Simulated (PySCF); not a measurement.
Ground-state electric properties of a mixed set of molecules.

All values: PBE0/def2-SVPD (PySCF) at GFN2-xTB geometries, gas phase, one conformer each. Core orbitals are frozen in the response; Δα² is half the sum of the squared differences of the principal polarisabilities.

(1) Rank by dipole moment, highest first.
A. `[CH3:1][Si:2]([NH2:3])([NH2:4])[PH2:5]` with C1–Si2–N3–H 58° and -79°, C1–Si2–N4–H -175° and 48°, C1–Si2–P5–H -66° and -159°
B. `[CH3:1][C:2]1=[CH:3][CH2:4][C@H:5]([C:6]#[N:7])[CH2:8]1` with C2–C3–C4–C5 -9°, C3–C4–C5–C6 136°, C4–C5–C8–C2 -14°, C1–C2–C8–C5 -172°
C. `CC#CC1=NCCC1`
D. `[CH:1]#[C:2][CH2:3][N:4]([CH3:5])[CH2:6][C:7]#[CH:8]` with C2–C3–N4–C5 68°, C3–N4–C6–C7 -62°
E. `[H]/N=C(\C)C(Cl)(Cl)Cl`
F. `[SiH3:1][SiH2:2][SiH2:3][SiH2:4][CH2:5][Cl:6]` with Si1–Si2–Si3–Si4 -90°, Si2–Si3–Si4–C5 51°, Si3–Si4–C5–Cl6 -58°

(2) Rank by HOMO energy, lowest first.
A. `C[C@H]1CCC=C1C#N`
B. `C[Si](N)(N)P`
C. `C(#N)[C@H]1C[C@H]2[C@@H](C1)C2`
D. `[SiH3][SiH2][SiH2][SiH2]CCl`
E. `CC#CC1=NCCC1`
F. `CCc1cccnc1`

## Answers

(1) B (4.41 D), E (3.11 D), C (2.18 D), F (1.44 D), A (1.25 D), D (0.61 D).

(2) C (-8.32 eV), D (-8.08 eV), A (-7.55 eV), F (-7.25 eV), E (-7.11 eV), B (-6.62 eV).

All values together:

```json
{"SMILES": "C[Si](N)(N)P", "formula": "CH9N2PSi", "μ (D)": "1.25", "HOMO (eV)": "-6.62", "LUMO (eV)": "0.26", "α (Å³)": "12.36", "Δα (Å³)": "2.53", "electrons": "58", "α per electron (Å³)": "0.213"}
{"SMILES": "C[C@H]1CCC=C1C#N", "formula": "C7H9N", "μ (D)": "4.67", "HOMO (eV)": "-7.55", "LUMO (eV)": "-1.22", "α (Å³)": "12.42", "Δα (Å³)": "5.66", "electrons": "58", "α per electron (Å³)": "0.214"}
{"SMILES": "CC1=CC[C@H](C#N)C1", "formula": "C7H9N", "μ (D)": "4.41", "HOMO (eV)": "-7.21", "LUMO (eV)": "0.25", "α (Å³)": "12.16", "Δα (Å³)": "4.59", "electrons": "58", "α per electron (Å³)": "0.210"}
{"SMILES": "CCc1cccnc1", "formula": "C7H9N", "μ (D)": "2.49", "HOMO (eV)": "-7.25", "LUMO (eV)": "-0.73", "α (Å³)": "12.74", "Δα (Å³)": "6.45", "electrons": "58", "α per electron (Å³)": "0.220"}
{"SMILES": "N#C[C@H]1C[C@@H]2C[C@@H]2C1", "formula": "C7H9N", "μ (D)": "4.38", "HOMO (eV)": "-8.32", "LUMO (eV)": "0.43", "α (Å³)": "11.54", "Δα (Å³)": "4.08", "electrons": "58", "α per electron (Å³)": "0.199"}
{"SMILES": "[H]/N=C(\\C)C(Cl)(Cl)Cl", "formula": "C3H4Cl3N", "μ (D)": "3.11", "HOMO (eV)": "-8.07", "LUMO (eV)": "-1.40", "α (Å³)": "12.55", "Δα (Å³)": "1.63", "electrons": "80", "α per electron (Å³)": "0.157"}
{"SMILES": "CC#CC1=NCCC1", "formula": "C7H9N", "μ (D)": "2.18", "HOMO (eV)": "-7.11", "LUMO (eV)": "-0.74", "α (Å³)": "13.61", "Δα (Å³)": "10.41", "electrons": "58", "α per electron (Å³)": "0.235"}
{"SMILES": "[SiH3][SiH2][SiH2][SiH2]CCl", "formula": "CH11ClSi4", "μ (D)": "1.44", "HOMO (eV)": "-8.08", "LUMO (eV)": "-0.79", "α (Å³)": "21.41", "Δα (Å³)": "6.87", "electrons": "90", "α per electron (Å³)": "0.238"}
{"SMILES": "C#CCN(C)CC#C", "formula": "C7H9N", "μ (D)": "0.61", "HOMO (eV)": "-6.68", "LUMO (eV)": "0.46", "α (Å³)": "12.95", "Δα (Å³)": "5.88", "electrons": "58", "α per electron (Å³)": "0.223"}
```

Conformers: `[CH3:1][Si:2]([NH2:3])([NH2:4])[PH2:5]` with C1–Si2–N3–H 58° and -79°, C1–Si2–N4–H -175° and 48°, C1–Si2–P5–H -66° and -159°; `[CH3:1][C@H:2]1[CH2:3][CH2:4][CH:5]=[C:6]1[C:7]#[N:8]` with C1–C2–C3–C4 99°, C2–C3–C4–C5 19°, C3–C4–C5–C6 -12°, C1–C2–C6–C5 -107°; `[CH3:1][C:2]1=[CH:3][CH2:4][C@H:5]([C:6]#[N:7])[CH2:8]1` with C2–C3–C4–C5 -9°, C3–C4–C5–C6 136°, C4–C5–C8–C2 -14°, C1–C2–C8–C5 -172°; `[CH3:1][CH2:2][c:3]1[cH:4][cH:5][cH:6][n:7][cH:8]1` with C1–C2–C3–C4 -89°; `[N:1]#[C:2][C@H:3]1[CH2:4][C@@H:5]2[CH2:6][C@@H:7]2[CH2:8]1` with C2–C3–C4–C5 148°, C3–C4–C5–C6 49°, C4–C5–C6–C7 -97°, C5–C6–C7–C8 97°; `[SiH3:1][SiH2:2][SiH2:3][SiH2:4][CH2:5][Cl:6]` with Si1–Si2–Si3–Si4 -90°, Si2–Si3–Si4–C5 51°, Si3–Si4–C5–Cl6 -58°; `[CH:1]#[C:2][CH2:3][N:4]([CH3:5])[CH2:6][C:7]#[CH:8]` with C2–C3–N4–C5 68°, C3–N4–C6–C7 -62°.

How closely does the mean polarisability follow the number of electrons in this set?

The correlation coefficient is 0.79; α per electron runs from 0.157 to 0.238 Å³.

Run times: 9 timed runs behind this (TDDFT PBE0/def2-SVPD; inputs of 11 to 17 atoms) needed 15 to 94 s of wall time each (median 44 s), on one thread of various Arm Neoverse and Intel Xeon processors (where recorded). Some hosts were shared, so the times are rough.
